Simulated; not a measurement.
The same atomization along the group O, S, Se.

Isolated molecules relaxed with PBE0-D4/def2-TZVP; ΔE leaves out vibrations. CCSD(T)/CBS is the MP2 limit (def2-TZVPP, def2-QZVPP) plus CCSD(T) − MP2 in def2-TZVPP, frozen cores. This one scheme is used for every species, atoms too. DFT in def2-TZVPP. Open shells (•) are unrestricted, without spin–orbit coupling. Spin–orbit coupling would lower the free atoms: a little for C, O, S; clearly for Se. For Se outer-core shells are correlated without core-valence functions, so the limit isn't a true one: a few kJ/mol of doubt a bond, and 10 to 20 or more in all where bonds break to atoms. Scalar relativity is left out up to krypton.

| reaction | revPBE-D4 (kcal/mol) | PBE0-D4 (kcal/mol) | CCSD(T)/def2-SVP (kcal/mol) | CCSD(T)/CBS(def2) (kcal/mol) |
| --- | --- | --- | --- | --- |
| `CC1=CO1` → 3 C• + 4 H• + O• | 772.0 | 767.0 | 721.5 | 758.1 |
| `CC1=CS1` → 3 C• + 4 H• + S• | 757.1 | 759.5 | 708.1 | 747.5 |
| `CC1=C[Se]1` → 3 C• + 4 H• + Se• | 744.7 | 746.9 | 698.2 | 737.4 |

Largest T1 diagnostic: 0.029, for `CC1=CO1`, so its coupled-cluster energy is less sure.

For atomizations the MP2-based limit and the directly extrapolated one differ by several kJ/mol either way, and by 10 to 25 for some Ge, Se and Sn compounds, so smaller differences from it don't rank the levels.

Wall times of runs on species here (8 atoms): revPBE-D4/def2-TZVPP single point (3 runs), 1.6 to 2.6 s each; PBE0-D4/def2-TZVPP single point (3 runs), 2 to 3.5 s each; PBE0-D4/def2-TZVP relaxation (3 runs), 21 to 36 s each; PBE0-D4/def2-TZVP vibrational analysis (3 runs), 76 s to 2.5 min each. They ran on 2 threads of Arm Neoverse V1 or Arm Neoverse V2. The hosts were shared, so the times are rough. The program was a development build.
